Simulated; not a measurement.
Consider the formal exchange of groups at a C–N bond: `BN(C)C=C` + `[SiH3][SiH2]S` → `C=C[SiH2][SiH2]S` + `BNC`.

Isolated molecules relaxed with PBE0-D4/def2-TZVP; ΔE leaves out vibrations. CCSD(T)/CBS is the MP2 limit (def2-TZVPP, def2-QZVPP) plus CCSD(T) − MP2 in def2-TZVPP, frozen cores. Functionals use def2-TZVPP. B3LYP here is the variant with VWN-RPA as its local correlation; programs differ in this. Each species was taken in one conformer, which may not be the lowest.

Q: Is it downhill or uphill in electronic energy at CCSD(T)/CBS, and by how much? (An estimate is asked.)

A: The calculation gave: Downhill: ΔE = -30.5 kJ/mol.

Q: What do these levels give: PBE0-D4, ωB97X-V, ωB97M-V, PBE, B3LYP, HF/def2-TZVPP, MP2/def2-TZVPP, CCSD(T)/def2-TZVPP, HF/def2-QZVPP, MP2/def2-QZVPP, SCS-MP2/def2-QZVPP, CCSD/CBS(def2)? (Best estimate.)

A: the program gave: PBE0-D4 -27.1, ωB97X-V -26.6, ωB97M-V -30.3, PBE -25.4, B3LYP -26.1, HF/def2-TZVPP -26.2, MP2/def2-TZVPP -28.2, CCSD(T)/def2-TZVPP -27.8, HF/def2-QZVPP -26.1, MP2/def2-QZVPP -29.7, SCS-MP2/def2-QZVPP -29.7, CCSD/CBS(def2) -30.6 kJ/mol.

Largest T1 diagnostic among the species: 0.013.

Wall times of runs on species here (9 to 13 atoms): PBE0-D4/def2-TZVPP single point (4 runs), 0.85 to 5.5 s each; PBE0-D4/def2-TZVP vibrational analysis (3 runs), 28 s to 2.3 min each. They ran on 2 to 4 threads of various Arm Neoverse and Intel Xeon processors. The hosts were shared, so the times are rough. The program was a development build.
